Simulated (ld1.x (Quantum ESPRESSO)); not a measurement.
PBEsol ultrasoft dataset for plutonium (Pu), scalar-relativistic all-electron reference.

```
Element                 : Pu
Generator               : ld1.x (Quantum ESPRESSO) 7.5
Type                    : ultrasoft
Functional              : PBEsol
Relativity              : scalar-relativistic
Frozen core             : [Xe] 4f14 5d10
Valence charge          : 16
Reference configuration : 5f6 6s2 6p6 6d0 7s2 7p0
Partial waves           : 6s (bound): rcut 1.80, rcutus 2.10 bohr; 7s (bound): rcut 1.80, rcutus 2.10 bohr; 6p (bound): rcut 2.40, rcutus 3.15 bohr; 7p (bound, empty): rcut 2.40, rcutus 3.15 bohr; 6d (bound, empty): rcut 3.90, rcutus 4.40 bohr; 6d channel at 0.55 Ry: rcut 3.90, rcutus 4.40 bohr; 5f (bound): rcut 1.40, rcutus 1.70 bohr; 5f channel at 0.3 Ry: rcut 1.40, rcutus 1.70 bohr
Local potential         : all-electron potential smoothed inside 1.45 bohr (lloc = -1)
Core correction         : a·sin(br)/r model core inside 1.30 bohr
Augmentation charge     : built from norm-conserving waves at rcut, not smoothed further
```

Poles of the logarithmic derivatives, all-electron (AE) and pseudo (PS). s: poles at -3.6, 0.1, 2.6 (AE) and -4.0, -3.7, 0.2, 3.0 (PS) Ry. p: poles at -1.6, 0.7, 3.6 (AE) and -1.7, 1.5 (PS) Ry. d: poles at 0.1, 1.9 (AE) and -0.0, 0.0, 4.9 (PS) Ry. f: poles at -0.1, 1.4, 3.8 (AE) and -0.2, 1.4, 3.7 (PS) Ry. Test radius 4.77 bohr.

- Configuration tests: test run stopped at test 3 of 7 (negative rho), 1 before it not solved; not counted: 5f6 6s2 6p6 6d0 7s0 7p0 (pseudo-atom not self-consistent, printed error +1.6 eV)
- Lowest eigenvalue of the overlap operator: -5.09 (d channel); it is negative, so in a basis up to 400 Ry S is not positive definite and the file is unfit for use

An occupied level of the Bessel-basis test differs from the generator's by 1.17 Ry, so cutoffs and ghosts were not judged. Its overlap operator is not positive definite in a basis up to 400 Ry (lowest eigenvalue p -0.71, d -5.09), so the file is unfit for use: the generalised eigenproblem breaks down once the basis is large enough, and its test numbers describe a broken file. The potential misses its own reference levels by up to 1.0 eV, so it is not fit for use.

The calculation behind this took 7.2 s (wall time) on one thread (processor not recorded).
